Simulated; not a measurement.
Values are calculated unless marked as measured or tabulated.
Question: All-electron atom: the protactinium ion Pa66+ in [Ne] 3s2 3p4 3d7 4f2 (not the ground configuration). Code: a radial shooting solver on a logarithmic mesh with Libxc functionals. Model: scalar-relativistic Kohn-Sham, TASK exchange with Perdew-Wang LDA correlation, spin-unpolarised, spherical densities, finite nucleus; meta-GGA in the generalised Kohn-Sham scheme; Fermi nuclear charge, rms radius 5.6995 fm. Some entries of the table are withheld. Estimate them.

| orbital | occ. | eigenvalue (hartree) | <r> (bohr) |
|---|---|---|---|
| 1s | 2 | -4333.684 | 0.01388 |
| 2s | 2 | (1) | (2) |
| 2p | 6 | -820.5886 | (3) |
| 3s | 2 | -352.4721 | 0.1451 |
| 3p | 4 | -315.9543 | (4) |
| 3d | 7 | -286.8041 | 0.1322 |
| 4f | 2 | (5) | (6) |

Answer: 
(1) 2s eigenvalue (hartree): -948.3876
(2) 2s <r> (bohr): 0.05800
(3) 2p <r> (bohr): 0.05378
(4) 3p <r> (bohr): 0.1471
(5) 4f eigenvalue (hartree): -143.4600
(6) 4f <r> (bohr): 0.2520

The calculation behind this took 0.11 s of wall time on one thread (processor not recorded).
